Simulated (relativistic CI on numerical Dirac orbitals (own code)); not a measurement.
**One change at a time: Ds¹⁰⁸⁺**

Base calculation: Dirac-Coulomb-Breit CI, orbitals from a KLI potential per configuration, a model potential for QED, unscaled Slater integrals.

CI space: 1s2, 1s 2s, 1s 2p, 1s 3s, 1s 3p, 1s 3d, 1s 4s, 1s 4p, 1s 4d, 1s 4f, 1s 5s, 1s 5p, 1s 5d, 1s 5f, 1s 5g, 1s 6s, 1s 6p, 1s 6d, 2s2. Levels of other configurations are missing.

The lowest level and the first level of each name with at least 55 % of one term (blank where a level has no safe partner in the second run):

```tsv
Level	Base (eV)	Shift (eV)
1s2 1S_0	0	0
1s 2s 3S_1	147889	-3
1s 2p 3P°_1	147940	-2
1s 2p 3P°_0	148203	-1
1s 2s 1S_0	148339	-2
1s 2p 3P°_2	158969	-3
1s 2p 1P°_1	159044	-3
1s 3s 3S_1	178839	-3
1s 3p 3P°_1	178842	-3
1s 3p 3P°_0	178907	-3
1s 3s 1S_0	178956	-4
1s 3p 3P°_2	182131	-3
1s 3d 3D_2	182134	-3
1s 3d 3D_1	182148	-3
1s 3p 1P°_1	182156	-3
1s 3d 3D_3	182847	-3
1s 3d 1D_2	182854	-3
1s 4s 3S_1	189127	-3
1s 4p 3P°_1	189127	-3
1s 4p 3P°_0	189151	-3
1s 4s 1S_0	189173	-4
1s 4p 3P°_2	190484	-3
```

At this charge energies of transitions that change n are usually good to better than 1 %, and those within a shell (Δn = 0) to a few per cent.

Task: One thing was changed in a second run, which moved the levels as shown. Which?
A. Breit term removed
B. configuration mixing switched off
C. QED terms removed
D. non-relativistic limit

Result: B. Configuration mixing switched off. Without mixing, levels that were pushed by configurations of the same parity and J return to their single-configuration places.

LS names give the leading component of a level, which can be under half, so a name can repeat, a term be missing and a line seem to break the LS rules.

Of two timed runs behind this, the shorter needed 3.1 s of wall time and the longer 3.4 s, on one thread (processor not recorded).
